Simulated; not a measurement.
Reactions of CH5BGeO, SMILES `[BH2][GeH]1[CH2][O]1`.

Program: an electronic-structure code. Geometries: PBE0-D4/def2-TZVP. ΔE: electronic, gas phase. CCSD(T)/CBS adds triple-zeta CCSD(T) − MP2 to the extrapolated MP2 energy (def2 sets, frozen cores). This one scheme is used for every species, atoms too. Functionals use def2-TZVPP. Open shells (•) are unrestricted, without spin–orbit coupling. Spin–orbit coupling would lower the free atoms: a little for B, C, O; clearly for Ge. Bonds to Ge are less sure, by a few kJ/mol each and by 10 to 20 or more in all where they break to atoms, as the def2 sets lack core-valence functions. Scalar relativity is left out up to krypton. One conformer a species, not always the lowest.

```csv
reaction,PBE-D4 (kcal/mol),r2SCAN-D4 (kcal/mol),B2PLYP (kcal/mol)
`[BH2][GeH]1[CH2][O]1` + `[SiH3]Cl` → `Cl[SiH2][GeH]1[CH2][O]1` + BH₃,0.9,0.7,0.0
`[BH2][GeH]1[CH2][O]1` + `C=N` → `C=[N][GeH]1[CH2][O]1` + BH₃,7.2,5.1,2.5
`[BH2][GeH]1[CH2][O]1` + H–F → `[F][GeH]1[CH2][O]1` + BH₃,-3.0,-6.7,-9.5
`[BH2][GeH]1[CH2][O]1` + H₂O → `[OH][GeH]1[CH2][O]1` + BH₃,4.0,0.9,-2.3
`[BH2][GeH]1[CH2][O]1` → `B1[CH2][GeH2][O]1`,-70.0,-73.5,-75.6
`[BH2][GeH]1[CH2][O]1` + HCl → `[Cl][GeH]1[CH2][O]1` + BH₃,-7.8,-10.4,-12.8
`[BH2][GeH]1[CH2][O]1` → B• + C• + Ge• + 5 H• + O•,734.2,724.2,709.3
`[BH2][GeH]1[CH2][O]1` → `O=C[BH][GeH3]`,-8.2,-8.1,-9.6
`[BH2][GeH]1[CH2][O]1` + SiH₄ → `[SiH3][GeH]1[CH2][O]1` + BH₃,0.5,0.0,-1.2
```

Task: Give the CCSD(T)/CBS values in the same order. (An estimate is asked.)

Result: Computed: -0.7, 2.9, -6.3, -0.2, -75.6, -11.5, 717.3, -7.2, -1.6 kcal/mol.

Largest T1 diagnostic: 0.018, for `O=C[BH][GeH3]`.

Wall times of runs on species here (2 to 10 atoms): PBE-D4/def2-TZVPP single point (16 runs), 0.2 to 3.9 s each on 2 to 4 threads; r2SCAN-D4/def2-TZVPP single point (16 runs), 0.45 to 7.5 s each on 2 to 4 threads; PBE0-D4/def2-TZVP vibrational analysis (13 runs), 0.8 s to 3 min each on 2 threads; CCSD(T)/def2-TZVPP single point (16 runs), 0.25 s to 3.8 min each on 2 to 4 threads. They ran on various AMD EPYC, Arm Neoverse and Intel Xeon processors (where recorded). Some hosts were shared with other jobs. The program was a development build.
